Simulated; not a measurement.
`F[SiH]1CS1` and `F[SiH]1C[Se]1` differ in one element.

PBE0-D4/def2-TZVP geometries, multiplicity 1.

Scalar relativity is left out up to krypton.

```tsv
property	`F[SiH]1CS1`
LUMO energy (B3LYP/def2-TZVPP) / eV	-0.32
HOMO energy (PBE/def2-TZVPP) / eV	-6.15
zero-point energy (PBE0-D4/def2-TZVP) / kJ/mol	105.2
HOMO–LUMO gap (ωB97M-V/def2-TZVPP) / eV	11.34
size of the dipole moment (PBE/def2-TZVPP) / D	1.55
HOMO energy (B3LYP/def2-TZVPP) / eV	-7.10
```

Q: What does the change do to each property? (An estimate is asked.)

A: The calculation gave: 
```
                                      property  `F[SiH]1C[Se]1`  shift
           LUMO energy (B3LYP/def2-TZVPP) / eV            -0.87  -0.55
             HOMO energy (PBE/def2-TZVPP) / eV            -5.85   0.30
zero-point energy (PBE0-D4/def2-TZVP) / kJ/mol            102.9   -2.3
       HOMO–LUMO gap (ωB97M-V/def2-TZVPP) / eV            10.45  -0.89
size of the dipole moment (PBE/def2-TZVPP) / D             1.49  -0.06
           HOMO energy (B3LYP/def2-TZVPP) / eV            -6.73   0.37
```

With PBE0 the HOMO rises by 0.39 eV and the LUMO falls by 0.55 eV, so the gap narrows by about 0.94 eV. PBE moves the HOMO by 0.30 eV and ωB97M-V by 0.42 eV. Dipoles are sizes alone; their direction can turn.

B3LYP here is the variant with VWN-RPA as its local correlation; programs differ in this.

Spin–orbit coupling is left out; it splits and shifts lone-pair levels of the heavy atoms by tenths of an eV.

Positive LUMOs are unbound, so they and the gaps depend on the basis.

Wall-clock times of runs on species here (7 atoms): PBE0-D4/def2-TZVPP single point (2 runs), 3.8 to 4.1 s each; B97M-V/def2-TZVPP single point (2 runs), 9 to 13 s each; wB97M-V/def2-TZVPP single point (2 runs), 13 to 16 s each; PBE0-D4/def2-TZVP relaxation (2 runs), 40 to 41 s each; PBE0-D4/def2-TZVP vibrational analysis (2 runs), 1.7 to 2.2 min each. They ran on 2 threads of Arm Neoverse V1 or Intel Xeon Platinum 8259CL. The hosts were shared with other jobs. The program was a development build.
